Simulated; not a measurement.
Consider the ligand exchange at the As–C bond: `OCC[AsH2]` + `C[SeH]` → `C[Se][AsH2]` + ethanol.

Isolated molecules relaxed with PBE0-D4/def2-TZVP; ΔE leaves out vibrations. CCSD(T)/CBS is the MP2 limit (def2-TZVPP, def2-QZVPP) plus CCSD(T) − MP2 in def2-TZVPP, frozen cores. DFT in def2-TZVPP. B3LYP here is the variant with VWN-RPA as its local correlation; programs differ in this. HSE06 is defined as in plane-wave codes. For As, Se outer-core shells are correlated without core-valence functions, which leaves a few kJ/mol of doubt a bond. Scalar relativity is left out up to krypton. One conformer a species, not always the lowest.

| level | ΔE (eV) |
| --- | --- |
| BLYP-D4 | -0.79 |
| B3LYP-D4 | -0.78 |
| HSE06-D4 | -0.77 |
| r2SCANh | -0.76 |
| MP2/def2-SVP | -0.65 |
| CCSD/def2-SVP | -0.64 |
| CCSD/def2-TZVPP | -0.65 |
| MP2/CBS(def2) | -0.72 |

Problem. What does CCSD(T)/CBS give? (Best estimate.)

Solution. Computed: -0.70 eV. The listed levels differ from it by -0.09, -0.08, -0.07, -0.06, 0.05, 0.06, 0.05, -0.02 eV.

Problem. What do rigid-rotor, harmonic-oscillator terms from PBE0-D4/def2-TZVP frequencies (298.15 K, 1 bar) make of the CCSD(T)/CBS value? (An estimate is asked.)

Solution. The calculation gave: ΔZPE = +0.07 eV, ΔH = -0.62 eV, ΔS = 10 J/(mol·K), ΔG = -0.65 eV.

Largest T1 diagnostic among the species: 0.011.

In def2-TZVPP, CCSD(T) changes the Hartree–Fock value by +0.12 eV (the triples alone add +0.00 eV) and MP2 changes it by +0.10 eV. At CCSD(T), def2-SVP lies +0.06 eV from the extrapolated value and def2-TZVPP +0.05 eV. From BLYP to BHLYP (50 % exact exchange), in def2-TZVPP and without D4, ΔE moves by +0.04 eV.

CCSD(T)/CBS has its own doubt, a few kJ/mol and more with outer-core shells, so smaller differences from it don't rank the levels.

Wall times of runs on species here (6 to 11 atoms): BLYP-D4/def2-TZVPP single point (4 runs), 1.4 to 3.3 s each; PBE0-D4/def2-TZVPP single point (4 runs), 1.5 to 3.9 s each; CCSD(T)/def2-SVP single point (4 runs), 1.3 to 9 s each; MP2/def2-QZVPP single point (4 runs), 9.5 to 26 s each; CCSD(T)/def2-TZVPP single point (4 runs), 17 s to 3 min each; PBE0-D4/def2-TZVP vibrational analysis (4 runs), 43 s to 3 min each. They ran on 2 to 4 threads of Intel Xeon Platinum 8488C (where recorded). Some hosts were shared, so the times are rough. The program was a development build.
